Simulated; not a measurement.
Start from `C[O][Zn][NH2]` and change one atom or group to get `C[O][Zn][Cl]`.

PBE0-D4/def2-TZVP geometries, multiplicity 1. Each molecule was computed in one conformer, which needn't be the lowest.

Scalar relativity is left out up to krypton.

```tsv
property	`C[O][Zn][NH2]`
size of the dipole moment (B3LYP/def2-TZVPP) / D	2.13
HOMO–LUMO gap (PBE0/def2-TZVPP) / eV	6.44
HOMO energy (B3LYP/def2-TZVPP) / eV	-6.85
HOMO energy (ωB97M-V/def2-TZVPP) / eV	-9.45
LUMO energy (PBE0/def2-TZVPP) / eV	-0.64
HOMO energy (PBE/def2-TZVPP) / eV	-5.70
```

Q: Give the same properties after the change, and the shifts. (Estimate.)

A: the program gave:
```json
{"property": "size of the dipole moment (B3LYP/def2-TZVPP) / D", "`C[O][Zn][Cl]`": "1.49", "shift": "-0.64"}
{"property": "HOMO–LUMO gap (PBE0/def2-TZVPP) / eV", "`C[O][Zn][Cl]`": "6.44", "shift": "0.00"}
{"property": "HOMO energy (B3LYP/def2-TZVPP) / eV", "`C[O][Zn][Cl]`": "-7.51", "shift": "-0.66"}
{"property": "HOMO energy (ωB97M-V/def2-TZVPP) / eV", "`C[O][Zn][Cl]`": "-10.13", "shift": "-0.68"}
{"property": "LUMO energy (PBE0/def2-TZVPP) / eV", "`C[O][Zn][Cl]`": "-1.29", "shift": "-0.65"}
{"property": "HOMO energy (PBE/def2-TZVPP) / eV", "`C[O][Zn][Cl]`": "-6.23", "shift": "-0.53"}
```

The zero-point energy changes by -62.1 kJ/mol with -6 modes. Dipoles are sizes alone; their direction can turn.

B3LYP here is the variant with VWN-RPA as its local correlation; programs differ in this.

Positive LUMOs are unbound, so they and the gaps depend on the basis.

Wall times of runs on species here (7 to 9 atoms): PBE0-D4/def2-TZVPP single point (2 runs), 0.9 to 3.1 s each; B97M-V/def2-TZVPP single point (2 runs), 2.2 to 4.8 s each; wB97M-V/def2-TZVPP single point (2 runs), 3.1 to 6 s each; PBE0-D4/def2-TZVP relaxation (2 runs), 14 to 25 s each; PBE0-D4/def2-TZVP vibrational analysis (2 runs), 45 to 68 s each. They ran on 4 threads of AMD EPYC 7R43 or AMD EPYC 9R45. The hosts were shared, and the program was a development build.
